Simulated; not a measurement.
C3H9N6Yb⁻, that is Yb(fmdH)3 with one electron more. The state is a singlet with charge -1. Geometry PBE-D4/def2-SVP, that of the neutral doublet.

```xyz
19

Yb    0.1354   -0.1174   -0.0528
N     0.5568    2.1184   -0.6653
C     0.3804    2.5395    0.5885
N     0.3642    1.6212    1.5511
H     0.5039    2.8644   -1.3628
H     0.2348    3.6250    0.8192
H     0.1461    1.9957    2.4774
N     1.2466   -1.3906   -1.7086
C     2.1302   -1.8643   -0.8311
N     2.0184   -1.4646    0.4349
H     1.3607   -1.7571   -2.6561
H     2.9373   -2.5726   -1.1462
H     2.7421   -1.8339    1.0553
N    -2.0941   -0.1064   -0.8759
C    -2.5390   -0.6505    0.2537
N    -1.6364   -1.1732    1.0861
H    -2.8225    0.3470   -1.4325
H    -3.6295   -0.6556    0.5056
H    -2.0352   -1.5250    1.9596
```

In the def2 sets Yb takes a core potential; there is no spin–orbit coupling. With an open 4f shell the SCF may have ended on a state above the lowest. At PBE-D4/def2-TZVP, PBE0-D4/def2-TZVP the highest occupied level of the charge -1 singlet lies above zero (up to 2.78 eV). Energy differences disagree on whether the electron is bound (positive means bound): 0.93 eV (vertical, against the charge 0 doublet, at PBE-D4/def2-TZVP), but -1.30 eV at BHLYP-D4/def2-TZVP.

(1) Estimate the orbital energies around the gap (eV) with PBE-D4/def2-TZVP, PBE0-D4/def2-TZVP, BHLYP-D4/def2-TZVP.

Answers

(1) 
```json
{"orbital": "HOMO−5", "PBE-D4/def2-TZVP": "2.69", "PBE0-D4/def2-TZVP": "1.61", "BHLYP-D4/def2-TZVP": "-0.55"}
{"orbital": "HOMO−4", "PBE-D4/def2-TZVP": "2.70", "PBE0-D4/def2-TZVP": "1.63", "BHLYP-D4/def2-TZVP": "-0.54"}
{"orbital": "HOMO−3", "PBE-D4/def2-TZVP": "2.71", "PBE0-D4/def2-TZVP": "1.65", "BHLYP-D4/def2-TZVP": "-0.53"}
{"orbital": "HOMO−2", "PBE-D4/def2-TZVP": "2.73", "PBE0-D4/def2-TZVP": "1.65", "BHLYP-D4/def2-TZVP": "-0.52"}
{"orbital": "HOMO−1", "PBE-D4/def2-TZVP": "2.77", "PBE0-D4/def2-TZVP": "1.67", "BHLYP-D4/def2-TZVP": "-0.48"}
{"orbital": "HOMO", "PBE-D4/def2-TZVP": "2.78", "PBE0-D4/def2-TZVP": "1.68", "BHLYP-D4/def2-TZVP": "-0.47"}
{"orbital": "LUMO", "PBE-D4/def2-TZVP": "3.02", "PBE0-D4/def2-TZVP": "3.70", "BHLYP-D4/def2-TZVP": "4.08"}
{"orbital": "LUMO+1", "PBE-D4/def2-TZVP": "3.23", "PBE0-D4/def2-TZVP": "3.94", "BHLYP-D4/def2-TZVP": "4.36"}
{"orbital": "LUMO+2", "PBE-D4/def2-TZVP": "3.37", "PBE0-D4/def2-TZVP": "4.04", "BHLYP-D4/def2-TZVP": "4.41"}
{"orbital": "LUMO+3", "PBE-D4/def2-TZVP": "3.43", "PBE0-D4/def2-TZVP": "4.09", "BHLYP-D4/def2-TZVP": "4.46"}
{"orbital": "LUMO+4", "PBE-D4/def2-TZVP": "3.84", "PBE0-D4/def2-TZVP": "5.01", "BHLYP-D4/def2-TZVP": "5.96"}
{"orbital": "LUMO+5", "PBE-D4/def2-TZVP": "3.87", "PBE0-D4/def2-TZVP": "5.07", "BHLYP-D4/def2-TZVP": "6.15"}
```

Wall-clock times with 19 atoms in the input: PBE-D4/def2-TZVP single point, 17 s; BHLYP-D4/def2-TZVP single point, 33 s; PBE0-D4/def2-TZVP single point, 43 s. They ran on 4 threads of Arm Neoverse V1. Launch command: `dft run in.yaml --threads 4 --pin off --events-out ev --progress --plain --max-ram 6963MiB`. Each time covers all that its run computed. The hosts were shared with other jobs. The program was a development build.
